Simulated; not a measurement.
Results at the PBE0-D4/def2-TZVP geometry: size of the dipole moment (PBE/def2-TZVPP) 2.28 D; size of the dipole moment (ωB97M-V/def2-TZVPP) 2.34 D; LUMO energy (PBE0/def2-TZVPP) -0.54 eV.

Question: Which molecule gave them?
A. `N#CC[SiH3]`
B. `[SiH3]C1=NC1`
C. `C1=N[SiH2]C1`
D. `O[SiH]1O[CH2][SnH2]1`

Answer: C. The others give `N#CC[SiH3]`: 3.92, 4.00, -0.01; `O[SiH]1O[CH2][SnH2]1`: 0.57, 0.63, -0.51; `[SiH3]C1=NC1`: 2.01, 2.13, -1.13.

Wall-clock times of runs on species here: PBE0-D4/def2-TZVP vibrational analysis (3 runs), 68 s to 2.1 min each. They ran on 2 threads of various AMD EPYC, Arm Neoverse and Intel Xeon processors. Shared hosts; development build.
